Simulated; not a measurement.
Results of a calculation; reference values are marked as such.
All-electron atom: U4+ in [Rn] 5f1.5 7p0.5 (fractional occupations, a model configuration).

Code: a radial shooting solver on a logarithmic mesh with Libxc functionals. Model: scalar-relativistic Kohn-Sham, r2SCAN, spin-polarised, spherical densities, finite nucleus; open shells are filled with parallel spins first (spin-orbit coupling, left out, can overturn this in heavy ions); meta-GGA in the generalised Kohn-Sham scheme; Fermi nuclear charge, rms radius 5.8571 fm.

Energy parts (hartree):
part                       energy
total                 -27961.8697
kinetic                32841.4498
electron-nucleus      -70601.2290
Hartree                10268.5336
exchange-correlation    -470.6242

Orbitals (lengths in bohr, moments of r in powers of bohr; <r^-3> diverges for s and p1/2; r(max) is where P^2 peaks; r(90%) holds 90 % of the orbital's charge):
orbital,occ.,eigenvalue (hartree),r(max),<1/r>,r(90%),<r^-3>
1s up,1,-4266.372,0.008129,122.6,0.0253,-
1s down,1,-4266.372,0.008129,122.6,0.0253,-
2s down,1,-800.3964,0.04830,28.91,0.0896,-
2s up,1,-800.3963,0.04830,28.91,0.0896,-
2p up,3,-665.5822,0.04127,24.15,0.0874,47510
2p down,3,-665.5822,0.04127,24.15,0.0874,47510
3s up,1,-203.8554,0.1366,10.67,0.217,-
3s down,1,-203.8472,0.1366,10.67,0.217,-
3p up,3,-166.2885,0.1394,9.328,0.228,11550
3p down,3,-166.2800,0.1394,9.328,0.228,11550
3d up,5,-133.5141,0.1141,8.645,0.214,1280
3d down,5,-133.5077,0.1141,8.645,0.214,1280
4s up,1,-53.46420,0.3044,4.649,0.457,-
4s down,1,-53.45991,0.3044,4.649,0.458,-
4p up,3,-41.14456,0.3251,4.098,0.497,3035
4p down,3,-41.14153,0.3251,4.097,0.497,3034
4d up,5,-28.64949,0.3283,3.699,0.529,306.9
4d down,5,-28.64585,0.3283,3.699,0.529,306.9
4f up,7,-15.43053,0.2861,3.352,0.549,68.37
4f down,7,-15.42328,0.2861,3.352,0.549,68.36
5s up,1,-13.16047,0.6344,2.086,0.943,-
5s down,1,-13.13549,0.6339,2.089,0.942,-
5p up,3,-9.35924,0.7034,1.806,1.07,710.4
5p down,3,-9.32398,0.7027,1.810,1.07,713.8
5d up,5,-5.29103,0.7942,1.505,1.28,59.30
5d down,5,-5.24495,0.7932,1.508,1.28,59.67
6s up,1,-3.27133,1.337,0.9196,2.02,-
6s down,1,-3.22877,1.340,0.9133,2.04,-
6p up,3,-2.27595,1.565,0.7611,2.41,135.0
6p down,3,-2.24545,1.570,0.7554,2.42,132.1
5f up,1.5,-1.59919,1.030,1.007,2.01,6.654
5f down,0,-1.54636,1.027,1.007,2.02,6.669
6d up,0,-1.26616,2.023,0.5588,3.32,8.430
6d down,0,-1.22542,2.014,0.5707,3.24,8.846
7s up,0,-1.15309,2.911,0.4163,4.30,-
7s down,0,-1.07706,2.810,0.4366,4.26,-
7p up,0.5,-0.89983,3.500,0.3432,5.08,28.24

The highest occupied level is 7p up at -24.486 eV. The configuration is held as typed, so some empty levels lie below it. Spin moment in Bohr magnetons: 2. The electron density at the nucleus is 6.763e+06 e/bohr^3 (large components only). The density falls to 0.001 e/bohr^3 at r = 4.01 bohr.

Timing: the calculation behind this took 0.37 s of wall time on one thread (processor not recorded).
